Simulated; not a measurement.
Calculated with an electronic-structure code (gas phase, PBE0-D4/def2-TZVP geometries, no zero-point term in ΔE). CCSD(T)/CBS adds triple-zeta CCSD(T) − MP2 to the extrapolated MP2 energy (def2 sets, frozen cores). This one scheme is used for every species. Functionals use def2-TZVPP. B3LYP here is the variant with VWN-RPA as its local correlation; programs differ in this. For Br outer-core shells are correlated without core-valence functions, which leaves a few kJ/mol of doubt a bond. Scalar relativity is left out up to krypton. Each species was taken in one conformer, which may not be the lowest.

Reaction (formal exchange of groups at the Si–C bond): `C=C([SiH3])Br` + `C#CCO` → `C#CC[SiH3]` + `C=C(O)Br`

`C=C([SiH3])Br`:

Cartesian coordinates in Å:
```
C -1.465 0.501 -0.286
C -0.174 0.609 -0.007
Si 1.032 -0.803 0.180
Br 0.602 2.331 0.241
H -2.123 1.358 -0.383
H -1.900 -0.483 -0.426
H 1.616 -0.779 1.543
H 2.120 -0.662 -0.820
H 0.293 -2.073 -0.041
```

`C#CCO`:

```xyz
8

C     0.428    0.436    1.769
C     0.215   -0.017    0.678
C    -0.036   -0.524   -0.666
O    -0.977    0.240   -1.386
H     0.610    0.828    2.742
H     0.921   -0.592   -1.202
H    -0.443   -1.536   -0.606
H    -0.718    1.164   -1.330
```

`C#CC[SiH3]`:

```xyz
10

C     2.078    0.720    0.892
C     1.199    0.510    0.100
C     0.107    0.231   -0.805
Si   -1.323   -0.612    0.104
H     2.864    0.912    1.583
H    -0.262    1.155   -1.262
H     0.438   -0.420   -1.621
H    -1.821    0.276    1.183
H    -0.858   -1.894    0.688
H    -2.423   -0.879   -0.861
```

`C=C(O)Br`:

Cartesian coordinates in Å:
```
C 0.191 -0.552 -0.711
C -0.018 0.447 0.135
O -0.418 0.368 1.413
Br 0.232 2.245 -0.360
H 0.514 -0.368 -1.723
H 0.037 -1.578 -0.393
H -0.538 -0.562 1.640
```

```csv
level,ΔE (kJ/mol),difference from CCSD(T)/CBS
PBE-D4,-32.6,-12.3
PBE0-D4,-31.8,-11.5
ωB97M-V,-27.9,-7.6
PBE,-33.1,-12.8
r2SCAN,-33.5,-13.2
B3LYP,-26.1,-5.8
HF/def2-TZVPP,-16.3,4.0
MP2/def2-TZVPP,-25.6,-5.3
MP2/def2-QZVPP,-25.3,-5.0
MP2/CBS(def2),-25.0,-4.7
CCSD(T)/CBS,-20.3,0
```

Largest T1 diagnostic among the species: 0.012.

In def2-TZVPP, CCSD(T) changes the Hartree–Fock value by −4.6 kJ/mol (the triples alone add −0.6 kJ/mol) and MP2 changes it by −9.3 kJ/mol.

CCSD(T)/CBS has its own doubt, a few kJ/mol and more with outer-core shells, so smaller differences from it don't rank the levels.

Wall-clock times of runs on species here (7 to 10 atoms): PBE-D4/def2-TZVPP single point (4 runs), 1.1 to 2.1 s each on 2 to 4 threads; CCSD(T)/def2-QZVPP single point, 6 s on one NVIDIA H100 GPU, with 2 threads; B97M-V/def2-TZVPP single point (3 runs), 3.3 to 8 s each on 2 to 4 threads; MP2/def2-QZVPP single point (3 runs), 16 to 18 s each on 2 to 4 threads; PBE0-D4/def2-TZVP relaxation (4 runs), 11 to 20 s each on 2 to 4 threads; PBE0-D4/def2-TZVP vibrational analysis (3 runs), 42 s to 1.9 min each on 2 to 4 threads. They ran on various AMD EPYC and Arm Neoverse processors. The hosts and some GPUs were shared with other jobs. The program was a development build.
